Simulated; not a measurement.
Relaxation of C2H8GaN (intended: SMILES CN[CH2][GaH2]; torsions set: C1-N2-C3-Ga4 = -60 deg, H5-C1-N2-C3 = -120 deg, N2-C3-Ga4-H11 = 180 deg). Method: B3LYP (VWN5)/def2-TZVP, restricted as run.

Input:
```yaml
crystal:
  periodic: [false, false, false]
  atoms:
    - { symbol: C, position_ang: [-1.1072, 1.0827, -0.3086] }
    - { symbol: N, position_ang: [-1.0353, -0.3652, -0.3794] }
    - { symbol: C, position_ang: [-0.0525, -0.9212, 0.5067] }
    - { symbol: Ga, position_ang: [1.7573, -0.3183, 0.1816] }
    - { symbol: H, position_ang: [-2.1571, 1.3212, 0.0073] }
    - { symbol: H, position_ang: [-0.8273, 1.574, -1.2585] }
    - { symbol: H, position_ang: [-0.4255, 1.504, 0.4566] }
    - { symbol: H, position_ang: [-0.7602, -0.6343, -1.3618] }
    - { symbol: H, position_ang: [-0.3762, -0.6304, 1.5377] }
    - { symbol: H, position_ang: [-0.1739, -2.0355, 0.4855] }
    - { symbol: H, position_ang: [2.9211, -0.9346, 1.1802] }
    - { symbol: H, position_ang: [2.2368, 0.3576, -1.0473] }
basis:
  gaussian: { orbitals: def2-TZVP }
hamiltonian:
  xc: b3lyp5
magnetization:
  spin_polarized: false
relax:
  f_tol: 0.004
  max_steps: 150
  escape_saddle: false
```

Output:

```
[...]
the calculation of the forces begins
reference -56068.44096262 eV, -2060.4772008219 hartree; 29, 29 occupied and 160, 160 virtual orbitals, 1270 factors
relax step  11: F+E_penalty+E_count = -56068.44067023 eV  Δ(F+E_penalty+E_count) = -8.825e-4 eV  max|allowed force component| = 1.279e-2 eV/Å  Δτ_max = 0.0216 Å  (31 SCF iters, accepted)
these checks for a lower state are left out or cut short: starts, cluster_reference, orbital_swaps, neighbouring_geometries, increment
integrals: 0.11 GiB planned
1270 factors; their error is unknown
mean field: 1.01 GiB planned
mean field evaluation 96: about -56068.4276 eV, gradient 1.6e-5 eV
mean field -56068.42764905 eV, -2060.4767115573 hartree, gradient 1.6e-5 eV, S^2 0.000000; 0 other end points of the search recorded, 0 dependent functions left out
the calculation of the forces begins
reference -56068.42794113 eV, -2060.4767222911 hartree; 29, 29 occupied and 160, 160 virtual orbitals, 1270 factors
relax step  12: F+E_penalty+E_count = -56068.42764905 eV  Δ(F+E_penalty+E_count) = +1.302e-2 eV  max|allowed force component| = 3.059e-1 eV/Å  Δτ_max = 0.0684 Å  (33 SCF iters, rejected (line search))
these checks for a lower state are left out or cut short: starts, cluster_reference, orbital_swaps, neighbouring_geometries, increment
integrals: 0.11 GiB planned
1270 factors; their error is unknown
mean field: 1.01 GiB planned
mean field -56068.44124410 eV, -2060.4772111663 hartree, gradient 1.1e-5 eV, S^2 0.000000; 0 other end points of the search recorded, 0 dependent functions left out
the calculation of the forces begins
reference -56068.44153633 eV, -2060.4772219056 hartree; 29, 29 occupied and 160, 160 virtual orbitals, 1270 factors
relax step  13: F+E_penalty+E_count = -56068.44124410 eV  Δ(F+E_penalty+E_count) = -5.739e-4 eV  max|allowed force component| = 1.236e-2 eV/Å  Δτ_max = 0.0342 Å  (33 SCF iters, accepted)
these checks for a lower state are left out or cut short: starts, cluster_reference, orbital_swaps, neighbouring_geometries, increment
integrals: 0.11 GiB planned
1270 factors; their error is unknown
mean field: 1.02 GiB planned
mean field -56068.43198958 eV, -2060.4768710688 hartree, gradient 1.1e-5 eV, S^2 0.000000; 0 other end points of the search recorded, 0 dependent functions left out
the calculation of the forces begins
reference -56068.43228098 eV, -2060.4768817775 hartree; 29, 29 occupied and 160, 160 virtual orbitals, 1270 factors
relax step  14: F+E_penalty+E_count = -56068.43198958 eV  Δ(F+E_penalty+E_count) = +9.255e-3 eV  max|allowed force component| = 2.077e-1 eV/Å  Δτ_max = 0.0439 Å  (32 SCF iters, rejected (line search))
these checks for a lower state are left out or cut short: starts, cluster_reference, orbital_swaps, neighbouring_geometries, increment
integrals: 0.11 GiB planned
1270 factors; their error is unknown
mean field: 1.01 GiB planned
mean field -56068.44139799 eV, -2060.4772168217 hartree, gradient 1.1e-5 eV, S^2 0.000000; 0 other end points of the search recorded, 0 dependent functions left out
the calculation of the forces begins
reference -56068.44168988 eV, -2060.4772275484 hartree; 29, 29 occupied and 160, 160 virtual orbitals, 1270 factors
relax step  15: F+E_penalty+E_count = -56068.44139799 eV  Δ(F+E_penalty+E_count) = -1.539e-4 eV  max|allowed force component| = 5.733e-3 eV/Å  Δτ_max = 0.0204 Å  (31 SCF iters, accepted)
these checks for a lower state are left out or cut short: starts, cluster_reference, orbital_swaps, neighbouring_geometries, increment
integrals: 0.11 GiB planned
1270 factors; their error is unknown
mean field: 1.01 GiB planned
mean field -56068.44141102 eV, -2060.4772173005 hartree, gradient 1.1e-5 eV, S^2 0.000000; 0 other end points of the search recorded, 0 dependent functions left out
the calculation of the forces begins
reference -56068.44170288 eV, -2060.4772280260 hartree; 29, 29 occupied and 160, 160 virtual orbitals, 1270 factors
relax step  16: F+E_penalty+E_count = -56068.44141102 eV  Δ(F+E_penalty+E_count) = -1.303e-5 eV  max|allowed force component| = 7.816e-3 eV/Å  Δτ_max = 0.0041 Å  (33 SCF iters, accepted)
these checks for a lower state are left out or cut short: starts, cluster_reference, orbital_swaps, neighbouring_geometries, increment
integrals: 0.11 GiB planned
1270 factors; their error is unknown
mean field: 1.01 GiB planned
mean field evaluation 128: about -56068.4414 eV, gradient 2.1e-4 eV
mean field -56068.44142409 eV, -2060.4772177806 hartree, gradient 1.1e-5 eV, S^2 0.000000; 0 other end points of the search recorded, 0 dependent functions left out
the calculation of the forces begins
reference -56068.44171592 eV, -2060.4772285053 hartree; 29, 29 occupied and 160, 160 virtual orbitals, 1270 factors
relax step  17: F+E_penalty+E_count = -56068.44142409 eV  Δ(F+E_penalty+E_count) = -1.307e-5 eV  max|allowed force component| = 2.222e-3 eV/Å  Δτ_max = 0.0026 Å  (32 SCF iters, accepted)
these checks for a lower state are left out or cut short: starts, cluster_reference, orbital_swaps, neighbouring_geometries, increment
integrals: 0.11 GiB planned
1270 factors; their error is unknown
mean field: 1.01 GiB planned
mean field -56068.44142773 eV, -2060.4772179144 hartree, gradient 1.1e-5 eV, S^2 0.000000; 0 other end points of the search recorded, 0 dependent functions left out
the calculation of the forces begins
reference -56068.44171950 eV, -2060.4772286368 hartree; 29, 29 occupied and 160, 160 virtual orbitals, 1270 factors
relax step  18: F+E_penalty+E_count = -56068.44142773 eV  Δ(F+E_penalty+E_count) = -3.641e-6 eV  max|allowed force component| = 8.089e-3 eV/Å  Δτ_max = 0.0074 Å  (32 SCF iters, accepted)
these checks for a lower state are left out or cut short: starts, cluster_reference, orbital_swaps, neighbouring_geometries, increment
integrals: 0.11 GiB planned
1270 factors; their error is unknown
mean field: 1.02 GiB planned
mean field -56068.44143420 eV, -2060.4772181522 hartree, gradient 1.1e-5 eV, S^2 0.000000; 0 other end points of the search recorded, 0 dependent functions left out
the calculation of the forces begins
reference -56068.44172595 eV, -2060.4772288740 hartree; 29, 29 occupied and 160, 160 virtual orbitals, 1270 factors
relax step  19: F+E_penalty+E_count = -56068.44143420 eV  Δ(F+E_penalty+E_count) = -6.469e-6 eV  max|allowed force component| = 4.577e-3 eV/Å  Δτ_max = 0.0058 Å  (33 SCF iters, accepted)
these checks for a lower state are left out or cut short: starts, cluster_reference, orbital_swaps, neighbouring_geometries, increment
integrals: 0.11 GiB planned
1270 factors; their error is unknown
mean field: 1.02 GiB planned
mean field -56068.44143784 eV, -2060.4772182861 hartree, gradient 1.1e-5 eV, S^2 0.000000; 0 other end points of the search recorded, 0 dependent functions left out
the calculation of the forces begins
reference -56068.44172962 eV, -2060.4772290086 hartree; 29, 29 occupied and 160, 160 virtual orbitals, 1270 factors
relax step  20: F+E_penalty+E_count = -56068.44143784 eV  Δ(F+E_penalty+E_count) = -3.644e-6 eV  max|allowed force component| = 1.425e-3 eV/Å  Δτ_max = 0.0019 Å  (33 SCF iters, accepted)
integrals: 0.11 GiB planned
1270 factors; their error is unknown
mean field: 1.02 GiB planned
mean field evaluation 160: about -56056.8445 eV, gradient 7.3e1 eV
mean field -56068.44143784 eV, -2060.4772182861 hartree, gradient 1.1e-5 eV, S^2 0.000000; 1 other end points of the search recorded, 0 dependent functions left out
the calculation of the forces begins
reference -56068.44172962 eV, -2060.4772290086 hartree; 29, 29 occupied and 160, 160 virtual orbitals, 1270 factors
Total energy: -56068.44172962 eV, -2060.4772290086 hartree
Atom 0 at    -1.151412     1.111169    -0.339324 Å, force    -0.001384    -0.001425    -0.000133 eV/Å
Atom 1 at    -0.989833    -0.317641    -0.534619 Å, force    -0.000140     0.000700     0.000415 eV/Å
Atom 2 at    -0.100746    -0.935629     0.446879 Å, force    -0.000738     0.000590    -0.001133 eV/Å
Atom 3 at     1.858827    -0.454779     0.372523 Å, force    -0.000037     0.000017     0.000188 eV/Å
Atom 4 at    -1.685638     1.295111     0.596627 Å, force     0.000195     0.000195    -0.000346 eV/Å
Atom 5 at    -1.744231     1.533839    -1.151672 Å, force    -0.000252     0.000497     0.000672 eV/Å
Atom 6 at    -0.195065     1.665577    -0.287773 Å, force     0.000892     0.000059     0.000159 eV/Å
Atom 7 at    -0.655137    -0.498237    -1.473527 Å, force     0.000798    -0.000577     0.000110 eV/Å
Atom 8 at    -0.491428    -0.735896     1.448842 Å, force     0.000177     0.000292     0.000216 eV/Å
Atom 9 at    -0.146877    -2.026268     0.335980 Å, force     0.000535     0.000029    -0.000151 eV/Å
Atom 10 at     2.865679    -0.865998     1.519510 Å, force    -0.000071    -0.000007     0.000102 eV/Å
Atom 11 at     2.435862     0.228753    -0.933445 Å, force     0.000025    -0.000370    -0.000100 eV/Å
Dipole moment:    -0.036649     0.038527    -0.046126 e Å
```

Vibrations at the relaxed geometry, end of the output:

```
Atom 4 at    -1.685638     1.295111     0.596627 Å, force     0.000194     0.000198    -0.000353 eV/Å
Atom 5 at    -1.744231     1.533839    -1.151672 Å, force    -0.000259     0.000538     0.000691 eV/Å
Atom 6 at    -0.195066     1.665577    -0.287773 Å, force     0.000836     0.000103     0.000158 eV/Å
Atom 7 at    -0.655137    -0.498237    -1.473528 Å, force     0.000800    -0.000561     0.000102 eV/Å
Atom 8 at    -0.491428    -0.735896     1.448842 Å, force     0.000203     0.000364     0.000183 eV/Å
Atom 9 at    -0.146877    -2.026268     0.335980 Å, force     0.000555     0.000003    -0.000156 eV/Å
Atom 10 at     2.865679    -0.865998     1.519510 Å, force    -0.000092    -0.000047     0.000135 eV/Å
Atom 11 at     2.435862     0.228753    -0.933445 Å, force     0.000052    -0.000384    -0.000097 eV/Å
Dipole moment:    -0.036647     0.038525    -0.046124 e Å
Vibrations: 95.90 146.20 166.04 271.26 355.23 428.22 456.92 579.96 708.36 747.98 787.65 950.62 1085.92 1131.25 1161.88 1222.69 1294.78 1437.86 1458.85 1479.17 1490.27 1508.97 1899.45 1909.30 2883.46 2994.76 3041.23 3046.66 3095.93 3503.98 cm⁻¹, zero-point energy 2.562800 eV
```

Outcome: the intended bonds are there; minimum. Another start of this set ends 3.86 kcal/mol lower at this level (bonds 1 C–Ga, 5 C–H, 2 C–N, 2 Ga–H, 1 Ga–N, 1 H–N; C1). Bonds are judged by distance (1.2 times the sum of covalent radii, 1.32 for bridging hydrogen, 1.5 where pieces are held stiffly; atoms across a flat four-ring of two O, N, S or halogen bridges, and doubly bridged s-block atoms, are not joined).
